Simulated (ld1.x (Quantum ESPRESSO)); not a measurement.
U (Z = 92): PAW pseudisation with PBEsol, scalar-relativistic reference atom.

| Item | Value |
| --- | --- |
| Element | uranium |
| Generator | ld1.x (Quantum ESPRESSO) 7.5 |
| Type | PAW |
| Functional | PBEsol |
| Relativity | scalar-relativistic |
| Frozen core | [Xe] 4f14 5d10 |
| Valence charge | 14 |
| Reference configuration | 5f3 6s2 6p6 6d1 7s2 7p0 |
| Partial waves | 6s (bound): rcut 2.05, rcutus 2.40 bohr; 7s (bound): rcut 2.05, rcutus 2.40 bohr; 6p (bound): rcut 2.85, rcutus 3.20 bohr; 7p (bound, empty): rcut 2.85, rcutus 3.20 bohr; 6d (bound): rcut 2.15, rcutus 3.00 bohr; 6d channel at 0.95 Ry: rcut 2.15, rcutus 3.00 bohr; 5f (bound): rcut 1.30, rcutus 1.65 bohr; 5f channel at 0.1 Ry: rcut 1.30, rcutus 1.65 bohr |
| Local potential | all-electron potential smoothed inside 2.20 bohr (lloc = -1) |
| Core correction | Bessel-smoothed model core, default radius (core density twice the valence density) |
| Augmentation charge | BESSEL, radius 1.15 bohr |

Poles of the logarithmic derivatives, all-electron (AE) and pseudo (PS). s: poles at -3.5, 1.3 (AE) and -3.5, 1.3 (PS) Ry. p: poles at -1.6, 2.6 (AE) and -2.9, -1.6, 2.1 (PS) Ry. d: poles at 0.4, 4.7 (AE) and 0.4, 4.8 (PS) Ry. f: poles at -0.2, 2.8 (AE) and -0.2, 2.8 (PS) Ry. Test radius 3.48 bohr.

- Configuration tests: test run stopped at test 1 of 7 (negative rho)
- Lowest eigenvalue of the overlap operator: -0.19 (p channel); it is negative, so in a basis up to 400 Ry S is not positive definite and the file is unfit for use

The ghost test of this file was not conclusive. Its overlap operator is not positive definite in a basis up to 400 Ry (lowest eigenvalue p -0.19), so the file is unfit for use: the generalised eigenproblem breaks down once the basis is large enough, and its test numbers describe a broken file.

The run behind this took 1.9 s on one thread (processor not recorded).
